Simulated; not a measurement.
The numbers below are computed, except where a source is named.
Excited configurations of Lr17+: one electron is placed in a higher orbital outside [Hg] 5f5. The ground configuration is [Hg] 5f6. Code: a radial shooting solver on a logarithmic mesh with Libxc functionals. Model: Dirac Kohn-Sham, PBE, spin-unpolarised, spherical densities, finite nucleus; open shells fill j = l - 1/2 first; Fermi nuclear charge, rms radius 5.95 fm (estimated from 0.836 A^(1/3) + 0.57 fm). Excitation = E - E(ground); binding = E(ion) - E, where the ion is the core of charge +18; n* = 18/sqrt(2 binding) in atomic units. These energies are relativistic, and a one-electron ion of charge +18 with no core already has n* below n in this formula (Dirac formula, point nucleus: 6p1/2 5.992, 6d3/2 5.997, 6f5/2 5.998, 7s1/2 6.992, 7p1/2 6.992, 7d3/2 6.997, 7f5/2 6.998). The quantum defect is therefore taken as that value minus n*, so that it holds no relativistic shift of the bare ion.

outer orbital  excitation (eV)  binding (eV)     n*  quantum defect  eigenvalue (eV)  <r> (bohr)
6p1/2                    0.739        350.75  3.545           2.447          -340.07       1.054
6d3/2                   87.214        264.27  4.084           1.913          -255.54       1.288
6f5/2                   150.35        201.14  4.682           1.317          -193.88       1.537
7s1/2                   127.81        223.67  4.439           2.553          -217.20       1.680
7p1/2                   143.59        207.90  4.605           2.388          -201.82       1.757
7d3/2                   184.11        167.37  5.132           1.865          -162.71       2.084
7f5/2                   216.06        135.43  5.705           1.293          -131.54       2.429

The Delta-SCF ionisation energy is 351.49 eV (NIST Atomic Spectra Database: 374 eV, theoretical). Self-interaction in the functional shifts the binding energies and quantum defects, so they are the method's values and not measured ones. Spin polarisation and multiplet splitting are left out, so open shells lie too high by an amount that depends on their filling.

Beside tabulated values, note that spin-unpolarised runs miss the spin-polarisation part of the exchange energy of open shells.

Time and hardware: 9 timed runs behind this needed 0.18 to 0.2 s of wall time each (median 0.19 s), on one thread (processor not recorded).
